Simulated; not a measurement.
Isolated molecules relaxed with PBE0-D4/def2-TZVP; ΔE leaves out vibrations. CBS: MP2 limit from def2 TZ/QZ plus the TZ coupled-cluster correction, frozen cores. DFT in def2-TZVPP. B3LYP here is the variant with VWN-RPA as its local correlation; programs differ in this. For Ge outer-core shells are correlated without core-valence functions, which leaves a few kJ/mol of doubt a bond. Scalar relativity is left out up to krypton. Each species was taken in one conformer, which may not be the lowest.

Consider the redistribution: `BC(C)B[SiH3]` + `B[CH]([SiH3])[GeH3]` → `BC([SiH3])B[SiH3]` + `B[CH](C)[GeH3]`.

```json
{"level": "B3LYP-D4", "ΔE (kJ/mol)": "-16.5"}
{"level": "PBE", "ΔE (kJ/mol)": "-23.9"}
{"level": "CCSD/def2-TZVPP", "ΔE (kJ/mol)": "-13.1"}
{"level": "CCSD(T)/def2-TZVPP", "ΔE (kJ/mol)": "-17.6"}
{"level": "HF/def2-QZVPP", "ΔE (kJ/mol)": "8.4"}
{"level": "HF/CBS(def2)", "ΔE (kJ/mol)": "8.4"}
{"level": "MP2/CBS(def2)", "ΔE (kJ/mol)": "-21.0"}
{"level": "CCSD/CBS(def2)", "ΔE (kJ/mol)": "-13.7"}
```

Q: What does CCSD(T)/CBS give? (Estimate.)

A: Computed: -18.2 kJ/mol. The listed levels differ from it by 1.7, -5.7, 5.1, 0.6, 26.6, 26.6, -2.8, 4.5 kJ/mol.

Largest T1 diagnostic among the species: 0.013.

The D4 term adds −5.5 kJ/mol with B3LYP and −2.8 kJ/mol with PBE0; it sums over pairs of atoms, weighted by their polarisabilities, and B3LYP, whose exchange is more repulsive, gets the larger term. In def2-TZVPP, CCSD(T) changes the Hartree–Fock value by −25.8 kJ/mol (the triples alone add −4.5 kJ/mol) and MP2 changes it by −28.5 kJ/mol.

CCSD(T)/CBS has its own doubt, a few kJ/mol and more with outer-core shells, so smaller differences from it don't rank the levels.

Wall times of runs on species here (13 to 15 atoms): PBE0-D4/def2-TZVPP single point (4 runs), 3.6 to 4.3 s each; B3LYP-D4/def2-TZVPP single point (4 runs), 6 to 7.5 s each; MP2/def2-QZVPP single point (4 runs), 31 to 38 s each; PBE0-D4/def2-TZVP relaxation (4 runs), 43 to 96 s each; CCSD(T)/def2-TZVPP single point (4 runs), 4.3 to 15 min each. They ran on 4 threads of various AMD EPYC and Arm Neoverse processors. The hosts were shared with other jobs. The program was a development build.
